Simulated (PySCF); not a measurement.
# Computed structure and properties of [Ra(NH3)]2+

System: [Ra(NH3)]2+ (singlet); start: template (C3v). Method: PySCF 2.14.0, RKS PBE0, Ra CRENBL with ECP78, N def2-SVP, H def2-SVP; non-relativistic Hamiltonian with scalar-relativistic core potentials where named; density fitting; no spin-orbit coupling.

Input of the relaxation:

```python
mol = gto.M(atom='''
Ra     0.00000     0.00000    -0.20740
N     -0.00000    -0.00000     2.68260
H      0.93916     0.00004     3.08060
H     -0.46961     0.81332     3.08060
H     -0.46955    -0.81335     3.08060''',
    basis={'Ra': 'CRENBL', 'N': 'def2-SVP', 'H': 'def2-SVP'},
    ecp={'Ra': 'CRENBL'},
    charge=2, spin=0)
mf = dft.RKS(mol, xc='PBE0')
mf.grids.atom_grid = (50, 194)
mf = mf.density_fit()  # fitting sets: Ra AutoAux, N def2-universal-JKFIT, H def2-universal-JKFIT
mf.conv_tol = 1e-08; mf.max_cycle = 55
mf.kernel(dm0)  # dm0: converged density of the start geometry
# quasi-Newton relaxation in Cartesian coordinates to a largest gradient under 0.00045 Eh/bohr, steps kept in the point group
```

Run from Python with OMP_NUM_THREADS=2; the lines above give its settings. Where DIIS fails, smearing, a level shift and second-order steps follow.
It took 6.7 s on 2 threads of Arm Neoverse V1 (shared host), from the converged density of the start.

Course of the relaxation:

```csv
step,energy above end (eV),largest force component within the symmetry (eV/Å)
0,0.0216,1.027
1,0.0057,0.444
2,0.0009,0.074
3,0.0006,0.063
4,0.0000,0.031
5,0.0000,0.008
```

Relaxed geometry (C3v):

```xyz
5

Ra    0.0000    0.0000   -0.1883
N     0.0000    0.0000    2.6459
H     0.9291    0.0000    3.0865
H    -0.4646    0.8046    3.0865
H    -0.4645   -0.8046    3.0865
```

| contact | Å |
| --- | --- |
| Ra1–N2 (NH3) | 2.834 |

On the finer grid (75, 302):

```
HOMO                                                          : -18.48 eV
LUMO                                                          : -10.41 eV
Dipole about the centre of mass                               : 2.71 D
Set of Mulliken populations of Ra1 outside the core potential : s 2.05, p 6.03, d 0.11
D3(BJ) dispersion energy (not in the energies)                : -0.081 eV
```

| atom | Mulliken (e) | Löwdin (e) | spin (e) |
| --- | --- | --- | --- |
| Ra1 | 1.81 | 1.75 | 0.00 |
| N2 | -0.41 | -0.12 | 0.00 |
| H3 | 0.20 | 0.12 | 0.00 |
| H4 | 0.20 | 0.12 | 0.00 |
| H5 | 0.20 | 0.12 | 0.00 |

A rough frequency check found all modes real, so this is a minimum.

Taking off one NH3 (charge 0, singlet; the rest: singlet) in vacuum, both parts rigid, costs 2.15 eV; the small basis without counterpoise inflates it. Parting with an electron moved from the ligand to the metal can be far cheaper, even downhill.

Rigid scan of NH3 along the line from its metal:

```
distance to N2 (Å)  energy (eV)
              2.53        0.267
              2.63        0.104
              2.73        0.023
              2.83        0.000
              2.93        0.018
              3.03        0.065
              3.23        0.206
```

One start shape was tried, so this needn't be the lowest isomer.
